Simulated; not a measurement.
`CC(C)C=O` + `C[NH][InH][OH]` → `C[N](C)[InH][OH]` + `CCC=O`  (substitution at a C–C bond)

Calculated with an electronic-structure code (gas phase, PBE0-D4/def2-TZVP geometries, no zero-point term in ΔE). CCSD(T)/CBS is the MP2 limit (def2-TZVPP, def2-QZVPP) plus CCSD(T) − MP2 in def2-TZVPP, frozen cores. DFT in def2-TZVPP. Elements past krypton have def2 core potentials. For In outer-core shells are correlated without core-valence functions, which leaves a few kJ/mol of doubt a bond. One conformer a species, not always the lowest.

```
             level  ΔE (kcal/mol)
            PBE-D4            6.7
         r2SCAN-D4            7.5
           ωB97X-V            7.8
            r2SCAN            7.5
     HF/def2-QZVPP            7.9
SCS-MP2/def2-QZVPP            7.5
      HF/CBS(def2)            7.9
    CCSD/CBS(def2)            7.8
```

**Question.** What does CCSD(T)/CBS give? (An estimate is asked.)

**Answer.** The calculation gave: +7.7 kcal/mol. The listed levels differ from it by -1.0, -0.2, 0.1, -0.2, 0.2, -0.2, 0.2, 0.1 kcal/mol.

Largest T1 diagnostic among the species: 0.016.

From PBE to PBE0 (25 % exact exchange), in def2-TZVPP and without D4, ΔE moves by +0.8 kcal/mol.

CCSD(T)/CBS has its own doubt, a few kJ/mol and more with outer-core shells, so smaller differences from it don't rank the levels.

Wall-clock times of runs on species here: CCSD(T)/def2-TZVPP single point (4 runs), 4.3 s to 4 min each. They ran on 2 to 4 threads of various AMD EPYC, Arm Neoverse and Intel Xeon processors, plus one NVIDIA H100 GPU for one of the runs. Shared hosts and GPUs; development build.
